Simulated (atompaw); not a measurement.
**PBEsol PAW (atompaw) dataset for protactinium, scalar-relativistic all-electron reference.**

Input for atompaw 4.2.0.5:

```
Pa 91
GGA-PBESOL scalarrelativistic loggrid 2001 logderivrange -5 5 251
7 7 6 5 0 0
7 0 1.5
7 1 0.5
6 2 1
5 3 2
0 0 0
c
c
c
c
c
v
v
c
c
c
c
v
v
c
c
c
v
c
v
3
3.00 2.90 2.10 2.35
n
n
y
5.05
n
y
0.15
n
custom polynom2 7 10 vanderbiltortho sinc
bessel
2.20
3.00
2.00
2.70
3.00
3.00
3.00
3.00
PWSCFOUT
UPFDX 0.0125d0 UPFXMIN -7.d0 UPFZMESH 91.d0
END
```

Command:

```bash
atompaw < Pa.input > Pa.log
```

Resulting log (summary file):

```
Completed calculations for Pa (AE)

 Exchange-correlation type: GGA, Perdew-Burke-Ernzerhof modified (PBEsol)

 Radial integration grid is logarithmic
 r0 =   7.6178356E-05 h =   6.9322304E-03   n =      2001 rmax =   8.0000000E+01

 Scalar relativistic calculation

 AEatom converged in  34 iterations
   nz     =  91.00
   delta  =       5.816833349425E-14

 All Electron Orbital energies:
  n  l      occupancy      energy
  1  0      2.0000000E+00 -8.3067282E+03
  2  0      2.0000000E+00 -1.5466898E+03
  3  0      2.0000000E+00 -3.8901247E+02
  4  0      2.0000000E+00 -9.8384675E+01
  5  0      2.0000000E+00 -2.1704524E+01
  6  0      2.0000000E+00 -3.4125923E+00
  7  0      1.5000000E+00 -3.3983970E-01
  2  1      6.0000000E+00 -1.2890731E+03
  3  1      6.0000000E+00 -3.1733860E+02
  4  1      6.0000000E+00 -7.4973217E+01
  5  1      6.0000000E+00 -1.4517693E+01
  6  1      6.0000000E+00 -1.6983959E+00
  7  1      5.0000000E-01 -1.0939595E-01
  3  2      1.0000000E+01 -2.5428927E+02
  4  2      1.0000000E+01 -5.1117641E+01
  5  2      1.0000000E+01 -6.8909482E+00
  6  2      1.0000000E+00 -2.1461777E-01
  4  3      1.4000000E+01 -2.5694248E+01
  5  3      2.0000000E+00 -2.2406267E-01

 Total energy
   Total                    :   -54398.31942376522784

 ---
 Completed calculations for Pa (SC)

 Exchange-correlation type: GGA, Perdew-Burke-Ernzerhof modified (PBEsol)

 Radial integration grid is logarithmic
 r0 =   7.6178356E-05 h =   6.9322304E-03   n =      2001 rmax =   8.0000000E+01

 Scalar relativistic calculation

 SCatom converged in   8 iterations
   nz     =  91.00
   delta  =       3.014483030789E-16

 Valence Electron Orbital energies:
  n  l      occupancy      energy
   6  0      2.0000000E+00 -3.4125923E+00
   7  0      1.5000000E+00 -3.3983970E-01
   6  1      6.0000000E+00 -1.6983959E+00
   7  1      5.0000000E-01 -1.0939595E-01
   6  2      1.0000000E+00 -2.1461777E-01
   5  3      2.0000000E+00 -2.2406266E-01

 Total energy
   Total                    :   -54398.31942375841027
   Valence                  :     -982.20584108207902

 PAW parameters:
       lmax =            3
         rc =    3.0133648230640806
        irc =         1528
   rc_shape =    2.9107049196999348
    rc_vloc =    2.1013298032022694
    rc_core =    2.3641589395233007
   Vloc: truncated form - Vps(r)=A.sin(qr)/r for r<rc
   Projector type: improved polynomial pseudization + Vanderbilt ortho.
   Sinc^2 compensation charge shape zeroed at   2.9107E+00

 Number of basis functions     8
 No.   n  nodes  l      Energy         Cp coeff         Occ
  1    6    5    0   -0.3412592E+01  0.2568907E+01  0.2000000E+01
  2    7    6    0   -0.3398397E+00  0.3390857E+01  0.1500000E+01
  3    6    4    1   -0.1698396E+01  0.1751859E+01  0.6000000E+01
  4    7    5    1   -0.1093959E+00  0.8220179E+02  0.5000000E+00
  5    6    3    2   -0.2146178E+00  0.6413835E+02  0.1000000E+01
  6  999    4    2    0.5050000E+01 -0.3227466E+00  0.0000000E+00
  7    5    1    3   -0.2240627E+00  0.8876814E+01  0.2000000E+01
  8  999    2    3    0.1500000E+00 -0.6829181E+01  0.0000000E+00

 Eigenvalues of overlap operator (in the basis of projectors):
    1        2.38912687E-01
    2        3.41424619E-01
    3        4.36533918E-01
    4        8.68335139E+00
    5        3.24909166E+02
    6        4.18780569E+03
    7        6.53244408E+04
    8        3.60248149E+06

 Orbital leakage outside PAW augmentation regions
   orb  is_core?  %out_of_sphere
   1 0    T           0.00
   2 0    T           0.00
   3 0    T           0.00
   4 0    T          -0.00
   5 0    T           0.00
   6 0    F           0.67
   7 0    F          78.84
   2 1    T           0.00
   3 1    T           0.00
   4 1    T           0.00
   5 1    T           0.00
   6 1    F           4.97
   7 1    F          95.19
   3 2    T           0.00
   4 2    T           0.00
   5 2    T           0.00
   6 2    F          49.37
   4 3    T           0.00
   5 3    F           6.42

 Summary of PAW energies
   Total valence energy     :   -982.20573121409029
   Smooth energy            :      8.64178229764855
   One center               :   -990.84751351173884
   Smooth kinetic           :     17.95922964710277
   Vloc energy              :     -3.43040174883579
   Smooth exch-corr         :    -10.94830369038967
   One-center xc            :   -901.03796215976934
```

The run took about 11 s on one core of a shared server CPU.
